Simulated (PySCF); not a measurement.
Molfile (atoms numbered from 1):
```
C3H12OSi2
     RDKit          3D

 18 17  0  0  0  0  0  0  0  0999 V2000
   -3.2110   -0.0918    0.4936 C   0  0  0  0  0  0  0  0  0  0  0  0
   -1.9712    0.4627   -0.1930 C   0  0  0  0  0  0  0  0  0  0  0  0
   -0.6777   -0.2178    0.2550 C   0  0  0  0  0  0  0  0  0  0  0  0
    0.8647    0.4433   -0.5720 Si  0  0  0  0  0  4  0  0  0  0  0  0
    2.1819   -0.3759    0.0261 O   0  0  0  0  0  0  0  0  0  0  0  0
    3.8304   -0.5016    0.0732 Si  0  0  0  0  0  4  0  0  0  0  0  0
   -3.1499    0.0362    1.5863 H   0  0  0  0  0  0  0  0  0  0  0  0
   -3.3260   -1.1694    0.2944 H   0  0  0  0  0  0  0  0  0  0  0  0
   -4.1265    0.4126    0.1478 H   0  0  0  0  0  0  0  0  0  0  0  0
   -1.9036    1.5483   -0.0018 H   0  0  0  0  0  0  0  0  0  0  0  0
   -2.0838    0.3604   -1.2869 H   0  0  0  0  0  0  0  0  0  0  0  0
   -0.5442   -0.1123    1.3467 H   0  0  0  0  0  0  0  0  0  0  0  0
   -0.7257   -1.3044    0.0613 H   0  0  0  0  0  0  0  0  0  0  0  0
    0.7936    0.2509   -2.0555 H   0  0  0  0  0  0  0  0  0  0  0  0
    1.0236    1.9074   -0.2973 H   0  0  0  0  0  0  0  0  0  0  0  0
    4.3779   -0.7688   -1.2922 H   0  0  0  0  0  0  0  0  0  0  0  0
    4.1928   -1.6294    0.9777 H   0  0  0  0  0  0  0  0  0  0  0  0
    4.4373    0.7621    0.5933 H   0  0  0  0  0  0  0  0  0  0  0  0
  1  2  1  0
  2  3  1  0
  3  4  1  0
  4  5  1  0
  5  6  1  0
  1  7  1  0
  1  8  1  0
  1  9  1  0
  2 10  1  0
  2 11  1  0
  3 12  1  0
  3 13  1  0
  4 14  1  0
  4 15  1  0
  6 16  1  0
  6 17  1  0
  6 18  1  0
M  END
```

Geometry: PBE0-D3(BJ)/def2-SVP; GIAO absolute shieldings from PySCF 2.14, gas phase, non-relativistic, averaged over equivalent atoms.

At B97-2/pcSseg-1 (176 basis functions, 17 s wall time on 1 thread of an Arm Neoverse V2, shared host):
| atoms | σ (ppm) |
| --- | --- |
| C1 | 163.4 |
| C3 | 165.4 |
| C2 | 166.6 |
| Si4 | 371.8 |
| Si6 | 397.6 |
| O5 | 322.9 |
| H16/H17/H18 | 26.47 |
| H14/H15 | 26.56 |
| H7/H8/H9 | 30.30 |
| H10/H11 | 30.31 |
| H12/H13 | 30.60 |

Q: Estimate the result of repeating the calculation with PBE0/pcSseg-1.

A: 
```tsv
atoms	σ at PBE0/pcSseg-1	change
C1	164.5	+1.1
C3	165.8	+0.4
C2	168.1	+1.5
Si4	364.0	-7.8
Si6	390.4	-7.2
O5	323.7	+0.8
H16/H17/H18	26.25	-0.22
H14/H15	26.34	-0.22
H7/H8/H9	30.20	-0.10
H10/H11	30.22	-0.09
H12/H13	30.48	-0.12
```

The largest change is at Si4 (silicon bonded to C, O, 2 H). Cost: 176 basis functions, 19 s wall time on 1 thread of an Arm Neoverse V2, shared host. The order of the carbon signals is the same at both levels.
